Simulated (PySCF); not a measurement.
Spectrum to structure. Computed with PySCF, TDDFT PBE0/def2-SVPD, vertical, gas phase, core orbitals frozen in the response. Geometries: GFN2-xTB, one conformer each.

```tsv
state	ν̃ (cm⁻¹)	f	main configurations (H = HOMO, L = LUMO)
S1	56150	0.403	H→L (93%)
S2	57690	0.0002	H-1→L (50%), H→L+1 (48%)
S3	57740	0.032	H→L+2 (88%), H-1→L+3 (10%)
S4	59050	0.023	H-1→L+2 (54%), H→L+3 (38%)
S5	61090	0.013	H-1→L (43%), H→L+1 (42%)
S6	61750	0.111	H→L+4 (66%), H-1→L+5 (15%), H-1→L+1 (11%)
```

Triplets computed (Tamm–Dancoff): 4.45, 4.48 eV.

Problem. Which candidate is it? All have the formula C7H12.
A. `C=CCCCC=C`
B. `C1C(C)=CCCC1`
C. `C[C@@H]1[C@H]2CCC[C@@H]12`
D. `C=CC/C(C)=C/C`

Solution. A. Its S1 lies at 6.96 eV; the nearest of the others has S1 at 7.28 eV. S1 is HOMO→LUMO (93%). Löwdin shares by element: HOMO carbon 73% or more (atoms not listed hold the other 27%); LUMO carbon 69% or more (atoms not listed hold the other 31%). At the same level the other candidates give, for their lowest levels:
- `C[C@@H]1[C@H]2CCC[C@@H]12`: 7.28 eV (f 0.008); 7.30 eV (f 0.001); 7.56 eV (f 0.000); 7.57 eV (f 0.012); 7.84 eV (f 0.015); T1 7.18 eV; HOMO -7.51, LUMO 0.88 eV
- `CC1=CCCCC1`: 6.23 eV (f 0.017); 6.81 eV (f 0.129); 6.95 eV (f 0.053); 7.18 eV (f 0.069); 7.39 eV (f 0.065); T1 4.34 eV; HOMO -6.63, LUMO 0.62 eV
- `C=CC/C(C)=C/C`: 5.89 eV (f 0.131); 6.47 eV (f 0.003); 6.79 eV (f 0.192); 7.05 eV (f 0.086); 7.14 eV (f 0.010); T1 4.23 eV; HOMO -6.74, LUMO 0.05 eV

Conformer computed: `[CH2:1]=[CH:2][CH2:3][CH2:4][CH2:5][CH:6]=[CH2:7]`: C1–C2–C3–C4 -119°, C2–C3–C4–C5 -179°, C3–C4–C5–C6 -179°, C4–C5–C6–C7 -119°.

Without π bonds the low states may be Rydberg-like; a valence basis with one diffuse set may place them up to an eV too high.

Timing: 4 timed runs behind this (TDDFT PBE0/def2-SVPD; inputs of 19 atoms) needed 39 to 93 s of wall time each, on one thread of Arm Neoverse V1 or Intel Xeon Platinum 8488C (where recorded). Some hosts were shared, so the times are rough.
